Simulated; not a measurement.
Stepwise reaction of `C[O][Ga]([SH])[SH]` with hydrogen fluoride, as a gas-phase model of exchange steps in deposition or etching. ΔE in kJ/mol.

Isolated molecules relaxed with PBE0-D4/def2-TZVP; ΔE leaves out vibrations. CCSD(T)/CBS adds triple-zeta CCSD(T) − MP2 to the extrapolated MP2 energy (def2 sets, frozen cores). This one scheme is used for every species. Functionals use def2-TZVPP. B3LYP here is the variant with VWN-RPA as its local correlation; programs differ in this. For Ga outer-core shells are correlated without core-valence functions, which leaves a few kJ/mol of doubt a bond. Scalar relativity is left out up to krypton. One conformer a species, not always the lowest.

| step | reaction | PBE-D4 | B3LYP-D4 | ωB97M-V | CCSD(T)/CBS |
| --- | --- | --- | --- | --- | --- |
| 2 | `C[O][Ga]([F])[SH]` + H–F → `C[O][Ga]([F])[F]` + H₂S | 24.3 | 17.6 | 17.3 | 24.8 |

(1) Give the row of step 1, `C[O][Ga]([SH])[SH]` + H–F → `C[O][Ga]([F])[SH]` + H₂S. (An estimate is asked.)

(2) By hand: ΔE of the 2 steps together at CCSD(T)/CBS.

Answers

(1) The program gave:
| step | reaction | PBE-D4 | B3LYP-D4 | ωB97M-V | CCSD(T)/CBS |
| --- | --- | --- | --- | --- | --- |
| 1 | `C[O][Ga]([SH])[SH]` + H–F → `C[O][Ga]([F])[SH]` + H₂S | 11.6 | 4.5 | 3.6 | 12.8 |

(2) (12.8) + (24.8) = 37.6 kJ/mol, or 18.8 kJ/mol a step.

In ΔE each step is higher than the one before. All are uphill at CCSD(T)/CBS. PBE-D4 differs from CCSD(T)/CBS by -1.2 to -0.5 kJ/mol a step. Isolated molecules leave out the surface, adducts and barriers. Largest T1 diagnostic: 0.014.

Wall times of runs on species here (2 to 10 atoms): CCSD(T)/def2-TZVPP single point (5 runs), 0.25 s to 3.3 min each on 2 to 4 threads, plus one NVIDIA H100 GPU for 2 of the runs; PBE0-D4/def2-TZVP vibrational analysis (4 runs), 1.2 s to 5.2 min each on 2 to 4 threads, plus one NVIDIA H100 GPU for one of the runs. The processor was AMD EPYC 7R13 (where recorded). Some hosts and some GPUs were shared, so the times are rough. The program was a development build.
